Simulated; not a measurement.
The numbers below are computed, except where a source is named.
Problem. Sg, 106 electrons, occupied as [Rn] 5f14 6d3 7s2 7d1 (not the ground configuration). Level of theory: Dirac Kohn-Sham, exchange-only B88, spin-unpolarised, spherical densities, point nucleus; open shells are shared between the two j in proportion to 2j + 1 (a radial shooting solver on a logarithmic mesh with Libxc functionals). Some entries of the table are withheld. Estimate them.

orbital  occ.  eigenvalue (eV)  <r^2> (bohr^2)  <r> (bohr)
1s1/2       2        -165958.3       0.0001687     0.01081
2s1/2       2        -32843.88             (1)     0.04451
2p1/2       2              (2)        0.001610     0.03519
2p3/2       4              (3)        0.002764     0.04757
3s1/2       2        -8653.888         0.01591      0.1172
3p1/2       2        -8174.557         0.01408      0.1092
3p3/2       4        -6264.274         0.02008      0.1313
3d3/2       4        -5566.142         0.01479      0.1122
3d5/2       6        -5219.349         0.01633      0.1184
4s1/2       2        -2390.032         0.07200      0.2521
4p1/2       2        -2167.221         0.07066      0.2487
4p3/2       4        -1635.265         0.09547      0.2898
4d3/2       4        -1301.645         0.09166      0.2821
4d5/2       6        -1211.377         0.09892      0.2934
4f5/2       6        -772.0948         0.08680      0.2738
4f7/2       8        -746.1938         0.09005      0.2791
5s1/2       2        -583.3420          0.2858      0.5053
5p1/2       2        -488.7078          0.3014      0.5177
5p3/2       4        -343.5664          0.4068      0.6019
5d3/2       4        -209.6311             (4)      0.6471
5d5/2       6        -188.6437             (5)      0.6742
6s1/2       2         -95.7708           1.303       1.081
6p1/2       2         -65.3926             (6)       1.181
6p3/2       4         -40.1457             (7)       1.441
5f5/2       6         -36.3780          0.8635      0.8532
5f7/2       8         -32.6808          0.9152      0.8773
7s1/2       2         -10.7490           8.953       2.821
6d3/2     1.2          -9.1326           5.160       2.099
6d5/2     1.8          -7.5740           6.022       2.264
7d3/2     0.4          -0.4671           150.1         (8)
7d5/2     0.6          -0.4402           160.9         (9)

Solution. 
(1) 2s1/2 <r^2> (bohr^2): 0.002426
(2) 2p1/2 eigenvalue (eV): -31770.74
(3) 2p3/2 eigenvalue (eV): -23772.53
(4) 5d3/2 <r^2> (bohr^2): 0.4752
(5) 5d5/2 <r^2> (bohr^2): 0.5158
(6) 6p1/2 <r^2> (bohr^2): 1.566
(7) 6p3/2 <r^2> (bohr^2): 2.336
(8) 7d3/2 <r> (bohr): 11.42
(9) 7d5/2 <r> (bohr): 11.85

The calculation behind this took 0.37 s of wall time on one thread (processor not recorded).
